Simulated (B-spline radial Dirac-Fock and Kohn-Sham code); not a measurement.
Cm⁵⁺: photoemission with 3770 eV photons

System: curium as Cm⁵⁺, configuration 1s2 2s2 2p6 3s2 3p6 3d10 4s2 4p6 4d10 4f14 5s2 5p6 5d10 5f5 6s2 6p6.

Input file task.json (cfg lists n, l and occupation; rrms is the nuclear radius in fm):

```json
{"items": [{
  "Z": 96,
  "q": 5,
  "cfg": [[1, 0, 2], [2, 0, 2], [2, 1, 6], [3, 0, 2], [3, 1, 6], [3, 2, 10], [4, 0, 2], [4, 1, 6], [4, 2, 10], [4, 3, 14], [5, 0, 2], [5, 1, 6], [5, 2, 10], [5, 3, 5], [6, 0, 2], [6, 1, 6]],
  "A": 247,
  "rrms": 5.8153,
  "do": ["binding", "quiet", "photo"],
  "hv": [28.9, 33.8, 39.7, 63.9, 73.8, 277.0, 354.0, 603.0, 1170.0, 1980.0, 3030.0, 3730.0, 3770.0, 4570.0, 5520.0, 7020.0, 7960.0, 8980.0, 11400.0, 12700.0, 25600.0, 26400.0, 89700.0, 155000.0]
}]}
```

Run with: `python xray_run.py task.json out`

These are calculated numbers from a radial finite-basis atomic code; the model is the independent-particle Dirac-Slater model, thresholds from Dirac-Fock. The asymmetry parameter β is from the dipole term alone. Kinetic energies are from the vacuum level. Open shells are spread statistically over j, without multiplet splitting.

```
subshell  electrons  binding (eV)  kinetic (eV)  σ (kb)     β
      4s          2        1764.8        2005.2    8.61  1.65
   4p1/2          2        1582.1        2187.9    10.4  1.55
   4p3/2          4        1286.6        2483.4    29.3  1.50
   4d3/2          4         997.4        2772.6    34.9  1.28
   4d5/2          6         943.9        2826.1       ?     ?
   4f5/2          6         561.3        3208.7    22.2  1.08
   4f7/2          8         547.3        3222.7    27.5  1.05
      5s          2         461.7        3308.3    2.62  1.70
   5p1/2          2         386.3        3383.7    2.99  1.68
   5p3/2          4         313.4        3456.6    7.50  1.62
   5d3/2          4         199.5        3570.5    7.06  1.39
   5d5/2          6         188.3        3581.7    9.61  1.42
   5f5/2       2.14         69.63        3700.4   0.974  1.10
   5f7/2       2.86         68.09        3701.9    1.19  1.07
      6s          2         120.6        3649.4   0.612  1.71
   6p1/2          2         94.40        3675.6   0.622  1.70
   6p3/2          4         79.75        3690.2    1.47  1.64
```

**Question.** What are σ and β for 4d5/2?

**Answer.** σ = 48.2 kb, the largest of all subshells and 22 % of the total, and β = 1.36.

Run: 12 s of CPU time on 1 thread of Neoverse-N1 (shared host), peak memory 0.46 GiB.
